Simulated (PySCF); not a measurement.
Intended: tetrasilane (H10Si4), singlet, geometry from GFN2-xTB, WB97X/6-31G (PySCF).

The PySCF input:
```python
from pyscf import gto, scf, dft

mol = gto.Mole()
mol.atom = '''
    Si    2.12583184   -0.97992047    0.95213831
    Si    1.08981859    0.98375056    0.30426897
    Si   -0.75044984    0.70364371   -1.09076116
    Si   -2.44442748   -0.60418660   -0.21378814
    H     3.28463556   -0.80359186    1.82955270
    H     1.19310244   -1.85202856    1.67198931
    H     2.60001803   -1.74488376   -0.20450490
    H     2.07880162    1.89236712   -0.29930356
    H     0.65736030    1.72312849    1.50366285
    H    -0.28813097    0.11273720   -2.35935737
    H    -1.29524875    2.00357968   -1.51659198
    H    -2.96034576   -0.04672178    1.03956982
    H    -3.60309509   -0.77983848   -1.09151795
    H    -1.95792107   -1.95076868    0.10048935
'''
mol.basis = '6-31g'
mol.verbose = 4
mol.spin = 2
mol.build()

mf = dft.UKS(mol)
mf.xc = 'wb97x'
mf.kernel()
mf.analyze()
```

The log (banner, timings and long lists left out):

```
PySCF version 2.14.0

[INPUT] verbose = 4
[INPUT] num. atoms = 14
[INPUT] num. electrons = 66
[INPUT] charge = 0
[INPUT] spin (= nelec alpha-beta = 2S) = 2
[INPUT] symmetry False subgroup None
[INPUT] Mole.unit = angstrom
[INPUT] Symbol           X                Y                Z      unit          X                Y                Z       unit  Magmom
[...]
nuclear repulsion = 323.711694270584
number of shells = 48
number of NR pGTOs = 224
number of NR cGTOs = 72
basis = 6-31g
ecp = {}

******** <class 'pyscf.dft.uks.UKS'> ********
method = UKS
initial guess = minao
damping factor = 0
level_shift factor = 0
DIIS = <class 'pyscf.scf.diis.CDIIS'>
diis_start_cycle = 1
diis_space = 8
diis_damp = 0
SCF conv_tol = 1e-09
SCF conv_tol_grad = None
SCF max_cycles = 50
direct_scf = True
direct_scf_tol = 1e-13
number electrons alpha = 34  beta = 32
XC library pyscf.dft.libxc version 7.1.2
    S. Lehtola, C. Steigemann, M. J. T. Oliveira, and M. A. L. Marques,  SoftwareX 7, 1–5 (2018)
XC functionals = wb97x
    J.-D. Chai and M. Head-Gordon,  J. Chem. Phys. 128, 084106 (2008)
radial grids:
    Treutler-Ahlrichs [JCP 102, 346 (1995); DOI:10.1063/1.469408] (M4) radial grids

becke partition: Becke, JCP 88, 2547 (1988); DOI:10.1063/1.454033
pruning grids: <function nwchem_prune>
grids dens level: 3
symmetrized grids: False
atomic radii adjust function: <function treutler_atomic_radii_adjust>
small_rho_cutoff = 0
Set gradient conv threshold to 3.16228e-05
tot grids = 174800
init E= -1163.51326366282

cycle= 1 E= -1163.46270118493  delta_E= 0.0506  |g|= 0.161  |ddm|=  6.9

cycle= 2 E= -1163.49078917841  delta_E= -0.0281  |g|= 0.0677  |ddm|= 1.62

cycle= 3 E= -1163.49629912274  delta_E= -0.00551  |g|= 0.0217  |ddm|= 0.532

cycle= 4 E= -1163.49802739655  delta_E= -0.00173  |g|= 0.0108  |ddm|= 0.376

cycle= 5 E= -1163.49879354072  delta_E= -0.000766  |g|= 0.00746  |ddm|= 0.262

cycle= 6 E= -1163.49940198441  delta_E= -0.000608  |g|= 0.00444  |ddm|= 0.314

cycle= 7 E= -1163.49971995539  delta_E= -0.000318  |g|= 0.00222  |ddm|= 0.288

cycle= 8 E= -1163.49980283281  delta_E= -8.29e-05  |g|= 0.000748  |ddm|= 0.172

cycle= 9 E= -1163.49981029601  delta_E= -7.46e-06  |g|= 0.000286  |ddm|= 0.0528

cycle= 10 E= -1163.49981103222  delta_E= -7.36e-07  |g|= 0.000111  |ddm|= 0.0183

cycle= 11 E= -1163.4998111639  delta_E= -1.32e-07  |g|= 5.68e-05  |ddm|= 0.00889

cycle= 12 E= -1163.49981120125  delta_E= -3.74e-08  |g|= 2.99e-05  |ddm|= 0.00492

[...]
converged SCF energy = -1163.49981121643  <S^2> = 2.0049918  2S+1 = 3.003326
Total Energy =                       -1163.499811216430544
[...]
spin_pop of  3 Si 4px       0.00059
spin_pop of  3 Si 4py       0.00170
spin_pop of  3 Si 4pz       0.00269
spin_pop of  4 H 1s        0.06488
spin_pop of  4 H 2s        0.00106
spin_pop of  5 H 1s       -0.00336
spin_pop of  5 H 2s        0.00024
spin_pop of  6 H 1s        0.00190
spin_pop of  6 H 2s        0.00044
spin_pop of  7 H 1s        0.00758
spin_pop of  7 H 2s        0.00049
spin_pop of  8 H 1s       -0.00170
spin_pop of  8 H 2s        0.00144
spin_pop of  9 H 1s       -0.00170
spin_pop of  9 H 2s        0.00144
spin_pop of  10 H 1s        0.00759
spin_pop of  10 H 2s        0.00049
spin_pop of  11 H 1s        0.00190
spin_pop of  11 H 2s        0.00044
spin_pop of  12 H 1s        0.06487
spin_pop of  12 H 2s        0.00106
spin_pop of  13 H 1s       -0.00336
spin_pop of  13 H 2s        0.00024
 ** Mulliken Spin Density (per atom)  **
spin density of  0 Si =      0.10759
spin density of  1 Si =      0.81946
spin density of  2 Si =      0.81945
spin density of  3 Si =      0.10758
spin density of  4 H =      0.06594
spin density of  5 H =     -0.00312
spin density of  6 H =      0.00234
spin density of  7 H =      0.00807
spin density of  8 H =     -0.00026
spin density of  9 H =     -0.00026
spin density of  10 H =      0.00808
spin density of  11 H =      0.00234
spin density of  12 H =      0.06593
spin density of  13 H =     -0.00312
 ** Mulliken pop alpha/beta on meta-lowdin orthogonal AOs **
 ** Mulliken pop       alpha | beta **
In total            34.00000 | 32.00000
 ** Mulliken atomic charges   ( Nelec_alpha | Nelec_beta ) **
charge of  0Si =      0.14822  (     6.97969      6.87210 )
charge of  1Si =      0.02273  (     7.39837      6.57891 )
charge of  2Si =      0.02271  (     7.39837      6.57892 )
charge of  3Si =      0.14822  (     6.97968      6.87210 )
charge of  4H =     -0.03549  (     0.55071      0.48478 )
charge of  5H =     -0.04636  (     0.52162      0.52474 )
charge of  6H =     -0.04775  (     0.52504      0.52271 )
charge of  7H =     -0.01443  (     0.51125      0.50318 )
charge of  8H =     -0.02690  (     0.51332      0.51358 )
charge of  9H =     -0.02690  (     0.51332      0.51358 )
charge of  10H =     -0.01443  (     0.51125      0.50318 )
charge of  11H =     -0.04775  (     0.52505      0.52271 )
charge of  12H =     -0.03549  (     0.55071      0.48478 )
charge of  13H =     -0.04637  (     0.52162      0.52474 )
Dipole moment(X, Y, Z, Debye):  0.00073,  0.00319, -0.00149
```

Why isn't this the intended calculation, and what should change?

The spin was typed as 2, another state of the same parity. The run ends without an error, but with the wrong result: -1163.49981 Eh against -1163.75279 Eh for the correct input (158.7 kcal/mol). Signs: electrons (alpha, beta) 34, 32 in place of 33, 33; <S^2> 2.00 in place of 0.00. Mend: spin=0.
```diff
 mol.basis = '6-31g'
-mol.spin = 2
 mol.build()
-mf = dft.UKS(mol)
+mf = dft.RKS(mol)
 mf.xc = 'wb97x'
```
